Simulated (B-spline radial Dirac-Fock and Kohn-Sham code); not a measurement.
Scattering functions of Ga²⁶⁺

System: gallium as Ga²⁶⁺ in the configuration [He] 2s2 2p1.

Input of the calculation (task.json; shells as n, l, electrons):

```json
{"items": [{
  "Z": 31,
  "q": 26,
  "cfg": [[1, 0, 2], [2, 0, 2], [2, 1, 1]],
  "A": 69,
  "rrms": 3.9973,
  "do": ["scatter"],
  "s": [0.0, 0.05, 0.07, 0.08, 0.1, 0.12, 0.14, 0.18, 0.21, 0.26, 0.32, 0.39, 0.47, 0.57, 0.7, 0.85, 1.03, 1.26, 1.53, 1.87, 2.27, 2.77, 3.37],
  "pz": [0, 0.1, 0.2, 0.3, 0.4, 0.5, 0.6, 0.8, 1.0, 1.2, 1.4, 1.6, 1.8, 2.0, 2.5, 3.0, 4.0, 5.0, 7.0, 10.0, 15.0, 20.0, 30.0, 40.0, 60.0, 100.0],
  "hv_scatter": [5000, 8047.8, 10000, 20000, 50000, 100000, 200000, 1000000]
}]}
```

Command: `python xray_run.py task.json out`

Level of theory: Dirac-Fock orbitals of the configuration average with a finite nucleus; a B-spline atomic structure program. f₀ is the Fourier transform of the spherical electron density, S the Waller-Hartree incoherent function, and s = sin θ/λ.

```
s (Å⁻¹)     f₀      S
      0  5.000  0.000
   0.05  4.997  0.004
   0.07  4.995  0.008
   0.08  4.994  0.011
    0.1  4.990  0.017
   0.12  4.985  0.024
   0.14  4.980  0.033
   0.18  4.967  0.055
   0.21  4.956  0.074
   0.26  4.932  0.113
   0.32  4.898  0.169
   0.39  4.849  0.248
   0.47  4.783  0.353
   0.57  4.687  0.505
    0.7  4.539  0.728
   0.85  4.345  1.010
   1.03  4.085  1.362
   1.26  3.732  1.800
   1.53  3.315  2.256
   1.87  2.830  2.709
   2.27  2.357  3.081
   2.77  1.931  3.384
   3.37  1.616  3.632
```

f₀ starts at the number of electrons, 5, and has fallen to half at s ≈ 2.15 Å⁻¹. The sum of ⟨r²⟩ over the electrons is 0.1379 bohr².
